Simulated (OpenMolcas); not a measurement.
## At3+: effect of the active space

- Program: OpenMolcas
- Method: CASSCF or its RAS form
- Basis: ANO-RCC-VTZP
- Scalar Hamiltonian: DKH2, point nucleus
- Spin-orbit coupling: state interaction with AMFI integrals over the reference wave functions, term energies averaged over their components

A. 2 electrons in 3 orbitals (6p); 2S+1 = 3 even, 3 roots; 2S+1 = 1 even, 6 roots; cost of the order of 5 core-seconds
B. 4 electrons in 4 orbitals (6s 6p); 2S+1 = 3 even, 6 roots; 2S+1 = 1 even, 12 roots; 2S+1 = 5 odd, 1 root; 2S+1 = 3 odd, 9 roots; 2S+1 = 1 odd, 8 roots; cost about 16 core-seconds
C. 4 electrons in 8 orbitals (6s 6p 7s 7p); 2S+1 = 3 even, 3 roots; 2S+1 = 1 even, 12 roots kept (CI in the orbitals of an earlier block); 2S+1 = 5 odd, 1 root; 2S+1 = 3 odd, 8 roots; 2S+1 = 1 odd, 8 roots; cost roughly 30 core-seconds
D. 4 electrons in 9 orbitals (RAS2 6s 6p; RAS3 6d, at most 2 electrons); 2S+1 = 3 even, 6 roots; 2S+1 = 1 even, 11 roots; 2S+1 = 5 odd, 1 root; 2S+1 = 3 odd, 8 roots; 2S+1 = 1 odd, 8 roots; cost roughly 40 core-seconds

Energies in cm-1 above 6s2 6p2 3P0.

```csv
Level,A,B,C,D
6s2 6p2 3P0,0.0,0.0,0.0,0.0
6s2 6p2 3P1,21937,22801,22264,22318
6s2 6p2 3P2 [52 %],28443,29265,28769,28617
6s2 6p2 1D2 [52 %],55632,56320,55259,55595
6s2 6p2 1S0,72111,69425,68283,70139
```

Among A to D the level of the table that moves most is 6s2 6p2 1S0, by 3800 cm-1 (lowest in C, highest in A).

Spin-orbit splittings of 6p shells tend to come out small when the coupling is added on scalar orbitals. With the s shell closed, the reference lacks s² → p² mixing (holds for A). Terms from blocks run as CI alone lack orbitals of their own (holds for C). The run also gave levels led by 6s2 6p 7s, which use shells meant for correlation; these and all levels above them are left out (holds for C). The run also gave levels led by 6s 6p2 6d, 6s2 6p 6d, which use shells meant for correlation; these and all levels above them are left out (holds for D). Only configurations of the active space appear. Levels that lie high or do not pair safely by name in every column are left out.

A share in square brackets marks a mixed level and gives the weight of the term that names it, the lowest over the columns.
